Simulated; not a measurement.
`O[SiH](O)S[SiH](O)Cl` + `C#[C][GeH3]` → `O[SiH](O)C#[C][GeH3]` + `O[SiH](S)Cl`  (formal exchange of groups at the Si–S bond)

Gas-phase electronic energies from the program, PBE0-D4/def2-TZVP geometries. CBS: MP2 limit from def2 TZ/QZ plus the TZ coupled-cluster correction, frozen cores. Functionals use def2-TZVPP. For Ge outer-core shells are correlated without core-valence functions, which leaves a few kJ/mol of doubt a bond. Scalar relativity is left out up to krypton. One conformer a species, not always the lowest.

`O[SiH](O)S[SiH](O)Cl`:

Cartesian coordinates in Å:
```
O 2.629 1.026 -1.092
Si 1.472 0.444 -0.111
O 1.262 1.502 1.112
S -0.346 0.238 -1.257
Si -1.411 -1.113 -0.034
O -2.955 -1.199 -0.536
Cl -1.333 -0.484 1.942
H 2.624 1.965 -1.283
H 1.902 -0.895 0.337
H 0.475 1.383 1.651
H -0.882 -2.485 -0.043
H -3.435 -0.382 -0.686
```

`C#[C][GeH3]`:

Cartesian coordinates in Å:
```
C -0.897 0.006 1.792
C -0.357 0.002 0.715
Ge 0.492 -0.003 -0.984
H -1.374 0.009 2.745
H 2.004 0.148 -0.777
H 0.183 -1.332 -1.683
H -0.051 1.170 -1.808
```

`O[SiH](O)C#[C][GeH3]`:

Cartesian coordinates in Å:
```
O 2.259 -1.469 -1.037
Si 1.487 -0.069 -1.397
O 2.480 1.211 -1.210
C 0.026 0.043 -0.296
C -0.944 0.100 0.431
Ge -2.474 0.209 1.559
H 1.814 -2.067 -0.435
H 1.079 -0.029 -2.812
H 2.864 1.362 -0.345
H -3.496 1.142 0.902
H -3.059 -1.199 1.722
H -2.036 0.764 2.918
```

`O[SiH](S)Cl`:

Cartesian coordinates in Å:
```
O 0.013 1.497 0.776
Si 0.070 -0.091 0.420
S 0.946 -0.319 -1.505
Cl -1.793 -0.956 0.395
H -0.408 2.086 0.145
H 0.832 -0.722 1.509
H 0.340 -1.495 -1.741
```

```json
{"level": "r2SCAN-D4", "ΔE (kJ/mol)": "35.5"}
{"level": "CCSD/CBS(def2)", "ΔE (kJ/mol)": "32.2"}
```

Q: What does CCSD(T)/CBS give? (Best estimate.)

A: The calculation gave: +34.4 kJ/mol. The listed levels differ from it by 1.1, -2.2 kJ/mol.

Largest T1 diagnostic among the species: 0.012.

The D4 term adds +11.6 kJ/mol with B3LYP and +6.3 kJ/mol with PBE0; it sums over pairs of atoms, weighted by their polarisabilities, and B3LYP, whose exchange is more repulsive, gets the larger term. In def2-TZVPP, CCSD(T) changes the Hartree–Fock value by +9.8 kJ/mol (the triples alone add +2.2 kJ/mol) and MP2 changes it by +13.2 kJ/mol.

B3LYP here is the variant with VWN-RPA as its local correlation; programs differ in this.

CCSD(T)/CBS has its own doubt, a few kJ/mol and more with outer-core shells, so smaller differences from it don't rank the levels.

Wall-clock times of runs on species here (7 to 12 atoms): PBE0-D4/def2-TZVPP single point (4 runs), 1.6 to 13 s each on 2 threads, plus one NVIDIA H100 GPU for 2 of the runs; r2SCAN-D4/def2-TZVPP single point (4 runs), 2.4 to 15 s each on 2 threads, plus one NVIDIA H100 GPU for 2 of the runs; CCSD(T)/def2-TZVPP single point (4 runs), 4.8 to 72 s each on 2 threads, plus one NVIDIA H100 GPU for 2 of the runs; PBE0-D4/def2-TZVP relaxation (4 runs), 9.5 to 64 s each on 2 threads, plus one NVIDIA H100 GPU for 2 of the runs; PBE0-D4/def2-TZVP vibrational analysis (2 runs), 76 s to 1.8 min each on 2 threads. They ran on AMD EPYC 7R13 or Arm Neoverse V1 (where recorded). Some hosts and some GPUs were shared, so the times are rough. The program was a development build.
